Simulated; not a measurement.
C$_{2}$H$_{6}$AlF, SMILES `[CH3][Al]([CH3])[F]`. The species carries charge 0 and has multiplicity 1.

```xyz
10

C    -0.0601   -1.6650    0.5499
Al   -0.5781    0.1781    0.2212
C     0.4774    1.5226   -0.7015
F    -2.0653    0.6628    0.7732
H    -0.8095   -2.2112    1.1265
H     0.0953   -2.2005   -0.3928
H     0.8894   -1.7158    1.0929
H    -0.0551    1.9012   -1.5798
H     1.4458    1.1413   -1.0347
H     0.6602    2.3866   -0.0548
```

(1) List the harmonic frequencies (cm⁻¹, unscaled) at PBE0-D4/def2-TZVP. (Best estimate.)

(2) Is this a minimum?

(3) Give the ideal-gas thermochemistry at 298.15 K and 1 bar (rigid rotor, harmonic oscillator; point group Cs, symmetry number 1).

Results:

(1) The program gave: 15, 34, 161, 204, 215, 551, 573, 627, 695, 705, 731, 853, 1221, 1222, 1440, 1440, 1441, 1443, 3037, 3039, 3108, 3114, 3131, 3137.

(2) Yes, all 24 modes are real.

(3) Zero-point energy 192.2 kJ/mol; H(298) − E = 213.8 kJ/mol; entropy 362.5 J/(mol·K), of which translation 162.9, rotation 107.7, vibration 91.9; G(298) − E = 105.7 kJ/mol. Modes under 100 cm⁻¹ are hindered rotations or soft bends, so the harmonic entropy is rough.

Wall times of runs on this molecule (10 atoms): PBE0-D4/def2-TZVP relaxation, 20 s; PBE0-D4/def2-TZVP vibrational analysis, 2.5 min. They ran on 2 threads (processor not recorded). The program was a development build.
